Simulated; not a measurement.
A set of 12 reactions (substitution), with CCSD(T)/CBS values in kJ/mol:

```csv
reaction,ΔE
`BSC(O)O` + `N#CO` → `N#COC(O)O` + `BS`,-16.1
`C/N=C(/O)C#N` + `[OH][InH][F]` → `N#C[O][InH][F]` + `C/N=C/O`,28.3
`NC#[C][GeH3]` + NH₃ → `NC#CN` + GeH₄,93.9
`S[SiH2]C1BC1` + HI → `IC1BC1` + `[SiH3]S`,60.4
`CBO[SiH](O)F` + `CC(C)N` → `CNC(C)C` + `BO[SiH](O)F`,90.8
`CO[SiH](Br)OC` + `OC1(F)C=C1` → `COC1(F)C=C1` + `CO[SiH](O)Br`,-15.3
`CC[O][Hf]([Cl])([N](C)C)[N](C)C` + `PS` → `CSP` + `C[O][Hf]([Cl])([N](C)C)[N](C)C`,24.7
`O/C=N/[CH2][AlH2]` + `N[SiH2]N` → `N[SiH2]N[CH2][AlH2]` + `N=CO`,21.0
`C=C(C)CO` + H₂Se → `C=C([SeH])CO` + CH₄,3.5
`N=COCF` + `BO` → `BOC=N` + `OCF`,0.4
`CC1(O)C[SiH2]1` + `NCS[SiH3]` → `CNCS[SiH3]` + `OC1C[SiH2]1`,33.8
`NC[SiH](O)O` + `[SiH3]S` → `NCS[SiH3]` + `O[SiH2]O`,46.0
```

Calculated with an electronic-structure code (gas phase, PBE0-D4/def2-TZVP geometries, no zero-point term in ΔE). CCSD(T)/CBS adds triple-zeta CCSD(T) − MP2 to the extrapolated MP2 energy (def2 sets, frozen cores). This one scheme is used for every species. Double bonds are as drawn, so ΔE can hold a change between cis and trans. DFT in def2-TZVPP. B3LYP here is the variant with VWN-RPA as its local correlation; programs differ in this. def2 core potentials past Kr. For Br, Ge, Hf, I, In, Se outer-core shells are correlated without core-valence functions, which leaves a few kJ/mol of doubt a bond. Scalar relativity is left out up to krypton. Each species was taken in one conformer, which may not be the lowest.

Give the mean, mean absolute and largest difference (level minus CCSD(T)/CBS, kJ/mol) for: PBE-D4, PBE0-D4, B3LYP-D4, ωB97M-V, B2PLYP, PBE, r2SCAN, B3LYP, SCS-MP2/def2-TZVPP, HF/def2-QZVPP, SCS-MP2/def2-QZVPP, HF/CBS(def2), MP2/CBS(def2), CCSD/CBS(def2). (Estimate.)

The calculation gave: 
```csv
level,mean,mean absolute,largest
PBE-D4,-3.4,5.1,-26.3
PBE0-D4,-2.7,5.0,-22.8
B3LYP-D4,-3.8,4.7,-20.5
ωB97M-V,-1.3,4.3,-13.8
B2PLYP,-2.5,3.4,-10.5
PBE,-3.9,5.7,-27.7
r2SCAN,-2.3,5.3,-16.7
B3LYP,-4.4,6.0,-22.8
SCS-MP2/def2-TZVPP,-0.9,2.2,5.6
HF/def2-QZVPP,-6.0,9.8,-36.3
SCS-MP2/def2-QZVPP,-0.8,2.1,4.7
HF/CBS(def2),-6.0,9.8,-36.3
MP2/CBS(def2),0.7,3.4,8.0
CCSD/CBS(def2),-0.2,1.5,-3.9
```

The largest T1 diagnostic in the set is 0.017, for `N#C[O][InH][F]` (customary mark 0.02).

CCSD(T)/CBS is a level of theory with its own doubt, and the functionals carry their triple-zeta basis error, so these figures describe this set and don't rank the functionals.

Wall times of runs on species here (2 to 28 atoms): PBE-D4/def2-TZVPP single point (46 runs), 0.3 to 9.5 s each on 2 to 11 threads, plus one NVIDIA H100 GPU for 3 of the runs; B97M-V/def2-TZVPP single point (33 runs), 0.9 to 26 s each on 2 to 11 threads, plus one NVIDIA H100 GPU for 2 of the runs; MP2/def2-QZVPP single point (34 runs), 4.3 to 45 s each on 2 to 11 threads, plus one NVIDIA H100 GPU for 4 of the runs; PBE0-D4/def2-TZVP vibrational analysis (31 runs), 1.7 s to 3.5 min each on 2 to 4 threads. They ran on various AMD EPYC, Arm Neoverse and Intel Xeon processors (where recorded). Some hosts and some GPUs were shared, so the times are rough. The program was a development build.
